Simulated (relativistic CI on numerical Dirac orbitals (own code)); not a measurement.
Computed by Dirac-Coulomb-Breit CI, KLI orbitals optimised for each configuration, a model potential for QED, unscaled Slater integrals (own radial code, finite nucleus).

The strongest absorption lines from the ground level of an ion, among the configurations computed and to levels below about 2620 eV (vacuum wavelength in nm, gf): 0.78511 (0.0029), 1.1262 (0.81), 1.1281 (1.4), 1.1484 (0.018), 1.1651 (0.59), 1.2046 (0.2), 1.2157 (0.002).

(1) Which ion is it?
A. Og⁹⁵⁺
B. Rg⁸⁸⁺
C. Bk⁷⁴⁺
D. Rg⁸⁶⁺

## Answers

(1) B. Rg⁸⁸⁺ has 23 electrons and the ground level 3s2 3p6 3d5 2D_5/2; the strongest line goes to 3s2 3p5 3d6 2D°_5/2. The pattern of lines fixes the number of electrons, and along that sequence the line energies rise steadily with the charge (about as its square where n changes within one kind of shell, about linearly where n is kept but much faster in heavy ions where fine structure, which grows about as Z⁴, sets the gap, and irregularly where shells cross), which fixes Z. Configurations outside the model, such as inner-shell arrays, can give stronger lines. At this charge energies of transitions that change n are usually good to better than 1 %, and those within a shell (Δn = 0) to a few per cent.

LS names give the leading component of a level, which can be under half, so a name can repeat, a term be missing and a line seem to break the LS rules.

Cost: the run behind this took 3 s of wall time on one thread (processor not recorded).
